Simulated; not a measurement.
Ag, 47 electrons, occupied as [Kr] 4d9 5s1 6s1 (not the ground configuration).

All-electron calculation, scalar-relativistic Kohn-Sham, PBEsol, spin-polarised, spherical densities, finite nucleus; open shells are filled with parallel spins first (spin-orbit coupling, left out, can overturn this in heavy ions); Fermi nuclear charge, rms radius 4.5454 fm. Program: a radial shooting solver on a logarithmic mesh with Libxc functionals.

Energy parts (hartree):
total: -5313.03069
kinetic: 5519.05973
electron-nucleus: -12830.72597
Hartree: 2144.81906
exchange-correlation: -146.18350

Orbitals (lengths in bohr, moments of r in powers of bohr):
1s up: occ. 1; eigenvalue (hartree) -930.6425; <1/r> 49.41
1s down: occ. 1; eigenvalue (hartree) -930.6413; <1/r> 49.41
2s up: occ. 1; eigenvalue (hartree) -137.3256; <1/r> 11.22
2s down: occ. 1; eigenvalue (hartree) -137.3185; <1/r> 11.22
2p up: occ. 3; eigenvalue (hartree) -123.2383; <1/r> 10.84
2p down: occ. 3; eigenvalue (hartree) -123.2327; <1/r> 10.84
3s up: occ. 1; eigenvalue (hartree) -25.44125; <1/r> 3.942
3s down: occ. 1; eigenvalue (hartree) -25.43655; <1/r> 3.942
3p up: occ. 3; eigenvalue (hartree) -20.81498; <1/r> 3.756
3p down: occ. 3; eigenvalue (hartree) -20.80980; <1/r> 3.756
3d up: occ. 5; eigenvalue (hartree) -13.51348; <1/r> 3.530
3d down: occ. 5; eigenvalue (hartree) -13.50643; <1/r> 3.530
4s up: occ. 1; eigenvalue (hartree) -3.82905; <1/r> 1.517
4s down: occ. 1; eigenvalue (hartree) -3.80143; <1/r> 1.519
4p up: occ. 3; eigenvalue (hartree) -2.48503; <1/r> 1.364
4p down: occ. 3; eigenvalue (hartree) -2.45585; <1/r> 1.366
4d up: occ. 5; eigenvalue (hartree) -0.58267; <1/r> 1.008
4d down: occ. 4; eigenvalue (hartree) -0.54683; <1/r> 1.015
5s up: occ. 1; eigenvalue (hartree) -0.35419; <1/r> 0.4737
5s down: occ. 0; eigenvalue (hartree) -0.30641; <1/r> 0.4661
5p up: occ. 0; eigenvalue (hartree) -0.15372; <1/r> 0.3483
5p down: occ. 0; eigenvalue (hartree) -0.11493; <1/r> 0.3384
5d up: occ. 0; eigenvalue (hartree) -0.02188; <1/r> 0.1297
6s up: occ. 1; eigenvalue (hartree) -0.06060; <1/r> 0.1520

The highest occupied level is 6s up at -1.649 eV. The configuration is held as typed, so some empty levels lie below it. The density falls to 0.001 e/bohr^3 at r = 3.95 bohr. Spin moment in Bohr magnetons: 3.

Cost: the calculation behind this took 0.31 s on one thread (processor not recorded).
